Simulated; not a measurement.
Cost and result for the atomization energy of CH5GeInS (`[CH3][In]1[S][GeH2]1`) (9 atoms, 9 bonds).

```csv
atom,x (Å),y (Å),z (Å)
C1,-0.778,-1.743,1.186
In2,0.104,-0.103,0.159
S3,-0.978,1.180,-1.668
Ge4,1.091,1.833,-1.088
H5,-0.181,-2.638,1.013
H6,-0.802,-1.532,2.255
H7,-1.790,-1.892,0.812
H8,2.156,1.650,-2.184
H9,1.177,3.245,-0.484
```

Charge 0, multiplicity 1. Correlated methods include outer-core shells of Ge, In, which these sets cover unevenly. Scalar relativity is left out up to krypton. In takes the def2 core potential. The geometry is a stationary point of PBE0-D4/def2-TZVP. Program: an electronic-structure code. All runs use 4 threads of an Intel Xeon Platinum 8488C on a shared host. Times are those of one run each, without the atoms' runs, and a repeat can differ threefold. Electronic energies, without spin–orbit coupling; frozen cores. CCSD(T)/CBS adds CCSD(T) − MP2 in def2-TZVPP to the MP2 limit, and its time is that of the two runs behind it. T1 = 0.015. With those shells the extrapolation isn't a true limit. B3LYP takes the VWN-RPA correlation (the form of Gaussian; ORCA's B3LYP/G). HSE06 is the plane-wave form, built on full-range PBE exchange.

CCSD(T)/CBS is a level of theory with its own doubt, some kJ/mol a heavy atom from the limit and from the frozen cores, so smaller differences don't rank the functionals.

```tsv
level	functions	wall time	atomization (kcal/mol)	difference from CCSD(T)/CBS	per bond
revPBE-D4/def2-TZVPP	241	1.6 s	623.4	-16.1	-1.8
BLYP-D4/def2-TZVPP	241	1.6 s	620.9	-18.6	-2.1
PBE0-D4/def2-TZVPP	241	2.7 s	634.0	-5.5	-0.6
HSE06-D4/def2-TZVPP	241	3.1 s	634.4	-5.1	-0.6
CAM-B3LYP-D4/def2-TZVPP	241	3.3 s	628.0	-11.5	-1.3
B3LYP-D4/def2-TZVPP (with forces)	241	4 s	626.2	-13.3	-1.5
PBE-QIDH/def2-TZVPP	241	4.9 s	633.5	-6.0	-0.7
B2PLYP/def2-TZVPP	241	5 s	622.1	-17.4	-1.9
CCSD(T)/def2-SVP	115	6 s	589.5	-50.0	-5.6
ωB97X-V/def2-TZVPP	241	6.5 s	638.5	-1.0	-0.1
MP2/def2-QZVPP	448	26 s	635.7	-3.8	-0.4
CCSD(T)/def2-TZVPP	241	2.5 min	622.6	-16.9	-1.9
CCSD(T)/CBS(def2)	–	2.9 min	639.5	0.0	0.0
```

From BLYP to BHLYP (50 % exact exchange), in def2-TZVPP and without D4, the atomization energy moves by −4.2 kcal/mol: exact exchange takes away binding that semilocal exchange gives to molecules. At CCSD(T), def2-SVP lies −50.0 kcal/mol from the extrapolated value and def2-TZVPP −16.9 kcal/mol: correlation converges slowly with the basis, and small sets miss more of it in the bonded molecule than in its fragments. The D4 term adds +8.1 kcal/mol with B3LYP and +4.3 kcal/mol with PBE0; it sums over pairs of atoms, weighted by their polarisabilities, and B3LYP, whose exchange is more repulsive, gets the larger term.

Spin–orbit coupling would lower the free In atoms strongly, and the atomization energy with them, by more than many differences here. For some Ge, Se and Sn compounds the MP2-based and the directly extrapolated limit differ by 10 to 25 kJ/mol.
